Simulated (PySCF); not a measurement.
## [Sm(mal)]2+ at several levels of theory

Computed with PySCF 2.14.0 (density fitting, no spin-orbit coupling) at the geometry relaxed with PBE0:

```xyz
9
[Sm(mal)]2+ (singlet in the valence; each metal's 4f electrons, 5 of them, lie in its core potential, out of spins and levels)
Sm    0.0000    0.0000   -0.5628
O     1.3030    0.0000    1.0740
O    -1.3030    0.0000    1.0740
C     1.2177    0.0000    2.3725
C    -1.2177    0.0000    2.3725
C     0.0000    0.0000    3.0486
H     2.1752    0.0000    2.9159
H    -2.1752    0.0000    2.9159
H     0.0000    0.0000    4.1412
```

```csv
level,basis,state,HOMO (eV),gap (eV),charge on Sm1 (e),population of f-type functions on Sm1 (polarisation alone where 4f lies in the core),dipole about the centre of mass (D),largest force component (eV/Å)
PBE0,"Sm lcecp-1-SVP with ECP51, O def2-SVP, C def2-SVP, H def2-SVP",singlet,-16.81,4.50,1.86,0.07,0.60,0.01
CAM-B3LYP,the same,singlet,-17.94,6.74,1.85,0.07,0.85,0.16
PBE0,"Sm lcecp-1-TZVP with ECP51, O def2-TZVP, C def2-TZVP, H def2-TZVP",singlet,-16.69,4.50,1.98,0.07,0.59,0.51
```

In the lcecp rows the 4f levels are missing from HOMO and gap, and the state counts the valence alone.

Charges are Mulliken's, which hang on the basis. The relaxation used the grid (50, 194), these runs (75, 302) or, all-electron (x2c bases, spin-free X2C Hamiltonian), (99, 590).

**Question.** What does TPSSh with Sm lcecp-1-SVP with ECP51, O def2-SVP, C def2-SVP, H def2-SVP give here?

**Answer.** state singlet, HOMO (eV) -16.20, gap (eV) 3.52, charge on Sm1 (e) 1.83, population of f-type functions on Sm1 (polarisation alone where 4f lies in the core) 0.06, dipole about the centre of mass (D) 0.43, largest force component (eV/Å) 0.49. Time: 11 s on 2 threads of Arm Neoverse V2 (shared host), from an already converged density.

In the first row's basis the gap widens with exact exchange: 3.5 to 4.5 eV for TPSSh, PBE0 (a fixed share); 6.7 eV for CAM-B3LYP (rising or full at long range).

An lcecp potential fixes the number of 4f electrons, so in runs with it no electron can move into or out of that shell.
